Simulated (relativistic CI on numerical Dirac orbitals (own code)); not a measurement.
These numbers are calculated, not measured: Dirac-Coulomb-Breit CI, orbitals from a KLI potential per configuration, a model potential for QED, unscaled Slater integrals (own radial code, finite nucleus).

The strongest absorption lines from the ground level of an ion, among the configurations computed and to levels below about 5850 eV (vacuum wavelength in nm, gf): 0.28347 (0.00031), 0.36822 (0.00017), 0.65054 (1.5), 0.68092 (0.12).

**Question.** Which ion is it?
A. Es LXXXIV
B. Es LXXXVIII
C. Nh C
D. Es LXXXVI

**Answer.** D. Es LXXXVI has 14 electrons and the ground level 3s²3p² ³P0; the strongest line goes to 3s²3p3d ³D°1. The pattern of lines fixes the number of electrons, and along that sequence the line energies rise steadily with the charge (about as its square where n changes within one kind of shell, about linearly where n is kept but much faster in heavy ions where fine structure, which grows about as Z⁴, sets the gap, and irregularly where shells cross), which fixes Z. Configurations outside the model, such as inner-shell arrays, can give stronger lines. At this charge energies of transitions that change n are usually good to better than 1 %, and those within a shell (Δn = 0) to a few per cent.

LS names give the leading component of a level, which can be under half, so a name can repeat, a term be missing and a line seem to break the LS rules.

The calculation behind this needed 0.71 s of wall time on one thread (processor not recorded).
